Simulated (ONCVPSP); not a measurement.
Pseudopotentials across the periodic table

Generated with ld1.x 7.5 (TM, RRKJ, ultrasoft, PAW), atompaw 4.2 or ONCVPSP 4.0.1. The cutoff is in Ry: for ld1.x and atompaw files where the sum of valence levels is converged to 10 mRy in a Bessel basis, for ONCV files where the hardest occupied wave has 1 mHa per electron of residual kinetic energy. The error is the largest all-electron minus pseudo excitation energy over each file’s own test configurations (ionisations up to +4, promotions, holes and added fractions of an electron), all of which were solved. The labels leave out finer settings (local radius, basis sizes, second energies), which also bear on the numbers. Spin-polarised tests are not counted. The rows are a selection from randomly drawn settings: files with unsolved tests, undetermined cutoffs or missed reference levels are left out.

A true bound ghost makes a file unfit for plane-wave use even where its test errors are small: the radial tests pick states by their node count and pass the ghost by.

| element | potential | cutoff (Ry) | largest error (meV) | bound ghosts |
| --- | --- | --- | --- | --- |
| C | ONCV, PBE, scalar-relativistic, rc 0.95/2.60 (sp), local s, core correction no, reference 2s2 2p0.5, qcut 8.5/4.8, projectors 0/2 | 44 | +416 | none |
| Sc | ONCV, PBE, scalar-relativistic, rc 1.65/1.65/2.45 (spd), local s, core correction no, reference 3s2 3p6 3d1, qcut 6.7/8.4/6.4, projectors 0/2/1 | 37 | +580 | none |
| Rh | ONCV, PBEsol, scalar-relativistic, rc 1.20/1.55/2.15 (spd), local smoothed, core correction yes, reference 4s2 4p6 4d8, qcut 8.6/7.1/6.7, projectors 2/2/3 | 65 | +275 | none |
| In | ONCV, PBEsol, scalar-relativistic, rc 2.20/2.20 (sp), local p, core correction yes, reference 5s2 5p1, qcut 2.9/3.5, projectors 3/0 | 18 | -672 | s |
| Ta | ONCV, LDA (Perdew-Wang 92), scalar-relativistic, rc 1.70/2.20/2.20 (spd), local smoothed, core correction yes, reference 5s2 5p6 5d3 6s2, qcut 8.5/7.8/5.7, projectors 2/2/2 | 45 | -12 | none |
| Re | ONCV, PBE, non-relativistic, rc 1.95/1.95/1.65 (spd), local smoothed, core correction yes, reference 5s2 5p6 5d5 6s1.75 6p0.25, qcut 8.2/6/5.7, projectors 2/2/3 | 38 | -177 | none |
| U | ONCV, PBE, scalar-relativistic, rc 2.05/2.10/3.50/1.15 (spdf), local smoothed, core correction yes, reference 5f3 6s2 6p6 6d1.5 7s1.5, qcut 5.3/4.4/5/9.4, projectors 2/2/2/2 | 242 | -25 | s, p |

Question: Fill in the row for Ra: ONCV, PBE, scalar-relativistic, rc 3.25/2.40/3.50 (spd), local smoothed, core correction no, reference 6s2 6p6 7s1.75, qcut 4.4/4/2.6, projectors 3/2/3.

Answer: cutoff 28 Ry, largest error -194 meV, bound ghosts: none.

Question: Fill in the row for Os: ONCV, LDA (Perdew-Zunger), fully relativistic, rc 1.85/1.65/2.20/1.05 (spdf), local smoothed, core correction no, reference 4f14 5s2 5p6 5d6 6s1.5, qcut 8/7.9/6.9/19.2, projectors 2/2/3/2.

Answer: cutoff 288 Ry, largest error -2.4 meV, bound ghosts: none.

Question: Fill in the row for Mn: ONCV, PBEsol, scalar-relativistic, rc 1.20/1.00/1.70/1.75 (spdf), local smoothed, core correction yes, reference 3s2 3p6 3d5 4s2, qcut 8.9/7.3/8.1/6.5, projectors 2/3/2/1.

Answer: cutoff 65 Ry, largest error +52 meV, bound ghosts: p.

Run times: 10 timed runs behind this took 1.9 to 11 s of wall time each (median 4.7 s), on one thread (processor not recorded).
